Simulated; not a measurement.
Problem. All-electron atom: neutral hassium in [Rn] 5f14 6d6 7s2. All-electron calculation, Dirac Kohn-Sham, LDA (Slater exchange, Perdew-Zunger correlation), spin-unpolarised, spherical densities, point nucleus; open shells are shared between the two j in proportion to 2j + 1. Program: a radial shooting solver on a logarithmic mesh with Libxc functionals. Some entries of the table are withheld. Estimate them.

orbital,occ.,eigenvalue (eV),<r> (bohr)
1s1/2,2,-174369.6,0.01045
2s1/2,2,-34807.58,0.04299
2p1/2,2,-33689.14,0.03383
2p3/2,4,-24831.79,0.04656
3s1/2,2,-9217.612,0.1135
3p1/2,2,-8719.015,0.1056
3p3/2,4,-6594.386,0.1283
3d3/2,4,-5875.502,0.1095
3d5/2,6,-5497.505,0.1158
4s1/2,2,-2570.462,0.2440
4p1/2,2,-2337.983,0.2404
4p3/2,4,-1741.490,0.2825
4d3/2,4,-1396.202,(1)
4d5/2,6,-1296.693,(2)
4f5/2,6,-842.0590,0.2656
4f7/2,8,-813.2411,0.2709
5s1/2,2,-637.6384,0.4865
5p1/2,2,-537.7085,0.4974
5p3/2,4,-371.4534,0.5825
5d3/2,4,-230.8174,0.6225
5d5/2,6,-206.9703,0.6493
6s1/2,2,-105.0261,(3)
6p1/2,2,-71.7772,1.112
5f5/2,6,-44.8249,0.7941
6p3/2,4,-41.0312,1.365
5f7/2,8,-40.3288,0.8150
7s1/2,2,-8.0299,2.769
6d3/2,2.4,-6.6080,1.981
6d5/2,3.6,-4.6743,2.178
7p1/2,0,-2.6287,3.697
7p3/2,0,-0.9323,5.149

Solution. 
(1) 4d3/2 <r> (bohr): 0.2743
(2) 4d5/2 <r> (bohr): 0.2857
(3) 6s1/2 <r> (bohr): 1.025

Time and hardware: the run behind this took 0.25 s of wall time on one thread (processor not recorded).
